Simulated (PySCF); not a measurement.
Run record: geometry optimisation, `F[C@H]1C=C1C(F)(F)F`.

Method: PBE0-D3(BJ)/def2-SVP geometry optimisation, gas phase (PySCF 2.14.0). Start geometry: GFN2-xTB. A driver script takes a list of jobs; this job's settings line and coordinates (Å) are shown.

Command:
```bash
OMP_NUM_THREADS=1 python probes_run.py task.json out
```

Input:
```
{"job": {"xc": "PBE0", "basis": "def2-SVP", "d3": "d3bj", "grid": 1, "shake": 0.01, "kind": "geom"}, "charge": 0, "multiplicity": 1}
F     -1.796240    -1.129020     1.034590
C     -1.300360    -0.604810    -0.130820
C     -1.100550     0.865360    -0.234890
C      0.026810     0.139270    -0.061550
C      1.453670     0.043010     0.105980
F      2.036960     1.258400     0.029460
F      1.808560    -0.471580     1.300760
F      2.037530    -0.716700    -0.831020
H     -1.583970    -1.229870    -0.937700
H     -1.531980     1.825020    -0.295860
```

Question: Estimate the output.

Answer: 
```
step   0  E = -551.93969868  max force = 0.092401
step   1  E = -551.94540759  max force = 0.017158
step   2  E = -551.94679967  max force = 0.011004
step   3  E = -551.94778346  max force = 0.005141
step   4  E = -551.94803894  max force = 0.003481
step   5  E = -551.94813817  max force = 0.001557
step   6  E = -551.94815101  max force = 0.000849
step   7  E = -551.94815687  max force = 0.000905
step   8  E = -551.94816312  max force = 0.000554
step   9  E = -551.94816870  max force = 0.000658
step  10  E = -551.94816867  max force = 0.000792
step  11  E = -551.94817206  max force = 0.000588
step  12  E = -551.94817358  max force = 0.000407
optimisation converged
```

Energies in Eh; «max force» is the largest Cartesian gradient component in Eh/bohr.

Question: Give the first gradient maximum in eV/Å.

Answer: With 1 Eh/bohr = 51.422 eV/Å, 4.751 eV/Å.

In short: final energy -551.94817 Eh after 12 steps; dipole 2.32 D.

Question: How long does this job take on one thread, Arm Neoverse V2 (aarch64), shared host with 96 logical CPUs at a one-minute load of 12? And the peak memory of the process?

Answer: About 56 s, with 0.51 GiB resident at the peak, the Python interpreter and its libraries included.
Labels such as C1 count atoms from 1, the log's own numbers from 0.
